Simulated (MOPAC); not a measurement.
MOPAC input (PM6):

```
PM6 FORCE THERMO(298,298) PRECISE LET GEO-OK AUX(PRECISION=9) THREADS=1
AlCl

Al    0.00000000 1    0.00000000 1   -1.19557029 1
Cl   -0.00000000 1   -0.00000000 1    0.90754400 1
```

Output:

```
 *******************************************************************************
 **                                                                           **
 **                              MOPAC v23.2.5                                **
 **                                                                           **
 *******************************************************************************
 ** MOPAC's Digital Object Identifier: https://doi.org/10.5281/zenodo.6511958 **
 **                                                                           **
 ** Please cite the open-source release paper for use of this MOPAC version:  **
 ** J. E. Moussa and J. J. P. Stewart (2026)                                  **
 ** MOPAC: An open-source semiempirical molecular orbital program             **
 ** J. Open Source Softw., 11(119), 8025, https://doi.org/10.21105/joss.08025 **
 *******************************************************************************

                              PM6 CALCULATION RESULTS

 *******************************************************************************
 *  PM6        - The PM6 Hamiltonian to be used
 *  GEO-OK     - OVERRIDE INTERATOMIC DISTANCE AND OTHER SAFETY CHECKS
 *  LET        - OVERRIDE SOME SAFETY CHECKS
 *  PRECISE    - TIGHTER CRITERIA TO BE USED
 *  FORCE      - FORCE CALCULATION SPECIFIED
 *  AUX        - OUTPUT AUXILIARY INFORMATION
 *  THERMO     - THERMODYNAMIC QUANTITIES TO BE CALCULATED
 *******************************************************************************
PM6 FORCE THERMO(298,298) PRECISE LET GEO-OK AUX(PRECISION=9) THREADS=1
 AlCl

   ATOM   CHEMICAL          X               Y               Z
  NUMBER   SYMBOL      (ANGSTROMS)     (ANGSTROMS)     (ANGSTROMS)

     1      Al          0.00000000  *   0.00000000  *  -1.19557029  *
     2      Cl         -0.00000000  *  -0.00000000  *   0.90754400  *

          CARTESIAN COORDINATES

    NO.       ATOM           X           Y           Z

     1        Al          0.0000      0.0000     -1.1956
     2        Cl         -0.0000     -0.0000      0.9075

 General Reference for PM6:
 "Optimization of Parameters for Semiempirical Methods V: Modification of NDDO Approximations
 and Application to 70 Elements", J. J. P. Stewart, J. Mol. Mod., 13, 1173-1213 (2007)
 URL: https://link.springer.com/article/10.1007/s00894-007-0233-4

           Empirical Formula: Al Cl  =     2 atoms

      MOLECULAR POINT GROUP   :   C*v

      RHF CALCULATION, NO. OF DOUBLY OCCUPIED LEVELS = 5

          HEAT OF FORMATION =     -25.321889 KCALS/MOLE

          CARTESIAN COORDINATE DERIVATIVES

   NUMBER  ATOM         X            Y            Z

     1      Al     -0.008772     0.000000     0.000000
     2      Cl      0.008772     0.000000     0.000000

 DIPOLE           X         Y         Z       TOTAL
 POINT-CHG.    -3.617     0.000     0.000     3.617
 HYBRID         1.540    -0.000     0.000     1.540
 SUM           -2.077    -0.000     0.000     2.077

          GRADIENT NORM =   0.01241

          MOLECULAR WEIGHT =   62.43

          ROTATIONAL CONSTANTS IN CM(-1)

          A =    0.00000000   B =    0.24875736   C =    0.24875736

           PRINCIPAL MOMENTS OF INERTIA IN UNITS OF 10**(-40)*GRAM-CM**2

          A =        0.0000   B =      112.5303   C =      112.5303

          ORIENTATION OF MOLECULE IN FORCE CALCULATION

    NO.       ATOM         X         Y         Z

     1         Al      -1.1942    0.0000    0.0000
     2         Cl       0.9089    0.0000   -0.0000

    FIRST DERIVATIVES WILL BE USED IN THE CALCULATION OF SECOND DERIVATIVES

    FOR POINT-GROUP C*v  THERE ARE  84 UNIQUE SYMMETRY FUNCTIONS.

(To convert to Hartree/Bohr^2, multiply by (10^(-21) x N x a0^2)/(4.184 x 627.51) =  0.0642)

           FORCE MATRIX IN MILLIDYNES/ANGSTROM

                 Al  1      Cl  2
 ------------------------------
    Al    1   3.379324
    Cl    2   3.379398   3.379473

          HEAT OF FORMATION =     -25.321889 KCALS/MOLE

          ZERO POINT ENERGY       0.875 KCAL/MOL

           NORMAL COORDINATE ANALYSIS (Total motion = 1 Angstrom)

   Root No.       1

                 1 Sig

                 611.9

           1    0.5678
           2    0.0000
           3   -0.0000
           4   -0.4322
           5   -0.0000
           6    0.0000

           MASS-WEIGHTED COORDINATE ANALYSIS (NORMAL COORDINATES)

   Root No.       1

                 1 Sig

                 611.9

           1    0.7536
           2   -0.0000
           3   -0.0000
           4   -0.6574
           5    0.0000
           6    0.0000

          DESCRIPTION OF VIBRATIONS

 VIBRATION          1    1Sig        ATOM PAIR     ENERGY CONTRIBUTION    RADIAL
 FREQUENCY           611.85         Al1 -- Cl2        +100.0% (100.0%)    100.0%
 TRANSITION DIPOLE   7.4409
 TRAVEL (Ang.)       0.0848
 REDUCED MASS       15.3213
 EFFECTIVE MASS     30.5009
 FORCE CONSTANT      3.3794

      SYMMETRY NUMBER FOR POINT-GROUP C*v =  1

          SYSTEM IS A GROUND STATE

 AlCl

          MOLECULE IS LINEAR

          THERE ARE  1 GENUINE VIBRATIONS IN THIS SYSTEM
          THIS THERMODYNAMICS CALCULATION IS LIMITED TO
          MOLECULES WHICH HAVE NO INTERNAL ROTATIONS

                    CALCULATED THERMODYNAMIC PROPERTIES
                                          *
   TEMP. (K)   PARTITION FUNCTION   H.O.F.    ENTHALPY  HEAT CAPACITY ENTROPY
                                   KCAL/MOL   CAL/MOLE    CAL/K/MOL  CAL/K/MOL

 298.00  VIB.     0.1055D+01                    96.2023     1.0061     0.4292
         ROT.     0.8326D+03                   592.1869     1.9872    15.3503
         INT.     0.8784D+03                   688.3892     2.9933    15.7795
         TRA.     0.4769D+27                  1480.4672     4.9680    38.3116
         TOT.                      -25.322    2168.8564     7.9613    54.0912

   *: NOTE: HEATS OF FORMATION ARE RELATIVE TO THE
            ELEMENTS IN THEIR STANDARD STATE AT 298K
              (=  Standard Enthalpy of Formation).

            Hvib:  Zero-point energy is not included.
                   frequencies of less than zero cm-1 are not included.
            Hrot = (3/2)RT
            Htra = (3/2)RT + pV = (5/2)RT

            Heat capacity is Cp, not Cv

          For more information, see: HTTP://OpenMOPAC.net/Manual/thermochemistry.html

           FORCE CONSTANT IN CARTESIAN COORDINATES (Millidynes/A)

    ATOM   CHEMICAL       X               Y               Z
   NUMBER   SYMBOL  FORCE CONSTANT  FORCE CONSTANT  FORCE CONSTANT

      1      Al        3.379398        0.000388        0.000388
      2      Cl        3.379398        0.000388        0.000388

 **********************
 *                    *
 * JOB ENDED NORMALLY *
 *                    *
 **********************

 == MOPAC DONE ==
```
